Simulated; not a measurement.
The numbers below are computed, except where a source is named.
Ra52+, 36 electrons, occupied as [Ar] 3d9.5 4s2 4p6 4d0.5 (fractional occupations, a model configuration). Level of theory: scalar-relativistic Kohn-Sham, PBE, spin-unpolarised, spherical densities, point nucleus (a radial shooting solver on a logarithmic mesh with Libxc functionals).

Normalised radial functions P(r) = r R(r), r in bohr:

r	3s
0.0005693	0.3445
0.0007354	0.4118
0.0009424	0.4869
0.001217	0.5748
0.00156	0.6693
0.002015	0.7737
0.002582	0.8767
0.003336	0.9759
0.004274	1.0517
0.005521	1.0883
0.007132	1.0544
0.00914	0.9221
0.01181	0.6497
0.01513	0.2343
0.01954	-0.3370
0.02504	-0.9555
0.03235	-1.4981
0.04146	-1.6985
0.05355	-1.3239
0.06917	-0.2703
0.08864	1.1562
0.1145	2.4425
0.1467	2.8895
0.1895	2.3568
0.2429	1.3530
0.3138	0.5028
0.4021	0.1181
0.5194	0.0141
0.6709	0.0007
0.8597	0.0000
1.111	0.0000
1.423	0.0000

3s: eigenvalue -7455.4 eV, 2 radial nodes at r = 0.0169, 0.0727 bohr, <r> = 0.155 bohr, 90 % of the charge inside 0.228 bohr.

The calculation behind this needed 0.12 s on one thread (processor not recorded).
